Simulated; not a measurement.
The gradient vanishes at this geometry of [disiloxane]+ (point group Cs).

```xyz
9

Si     1.5851     0.0490     0.4124
O      0.0133     0.2604    -0.0914
Si    -1.6148    -0.0296    -0.2768
H      2.1570    -0.5559    -0.8569
H      2.1521     1.4178     0.5459
H      1.6568    -0.8548     1.5725
H     -2.1150    -0.9465     0.7611
H     -1.5845    -0.6497    -1.6619
H     -2.2500     1.3094    -0.4045
```
Charge +1, spin multiplicity 2.

Question: Minimum or saddle, according to PBE0/def2-TZVP, unrestricted as run?

Answer: First-order saddle, 67i cm⁻¹. Harmonic wavenumbers (cm⁻¹): 67i, 69, 106, 352, 446, 485, 579, 653, 664, 729, 787, 789 (the lowest ones). The lowest imaginary mode moves mainly H4, H8, H5, H9, H7. Stepping along it and relaxing lowers the energy by 0.45 kcal/mol: the bonds are kept (that point against this one: another conformation or arrangement), and the point group is then C2 (minimum). Another start of this set ends 3.35 kcal/mol lower than the final point (H4OSi2 + H2, closest contact Si···H 2.04 Å; Cs). At the final point <S²> = 0.76.
